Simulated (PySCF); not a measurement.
B(H)3(SMe2) cation (C2H9BS), SMILES B.CSC (of its parts, which are bonded in the computed structure), charge +1, multiplicity 2. Geometry: PBE-D3(BJ)/def2-SVP. The spin state was assumed, not searched. The isomer is the one that the SMILES or the coordinates give; other isomers of the formula were not compared.

All values below come from PySCF with PBE-D3(BJ)/def2-SVP.

Harmonic wavenumbers (cm⁻¹): 108, 158, 164, 187, 227, 245, 418, 585, 592, 665, 685, 723, 786, 888, 942, 972, 1015, 1041, 1272, 1297, 1371, 1378, 1383, 1390, 2022, 2208, 2660, 2996, 2997, 3124, 3128, 3130, 3131. Rotational constants (GHz): 5.952, 5.750, 3.411; symmetry number 1.

Q: Work out the zero-point energy and the ideal-gas rigid-rotor harmonic-oscillator thermochemistry at 298.15 K and 1 atm.

A: ZPE = ½ Σ hcν = ½ × 43888 cm⁻¹ = 262.51 kJ/mol. H − E(el) = 285.25 kJ/mol. Entropy in J/(mol K): translation 162.75, rotation 106.37, vibration 75.24, spin 5.76, total 350.13. G − E(el) = 180.86 kJ/mol. Cp = 120.12 J/(mol K). Modes under 150 cm⁻¹ make the vibrational entropy uncertain.
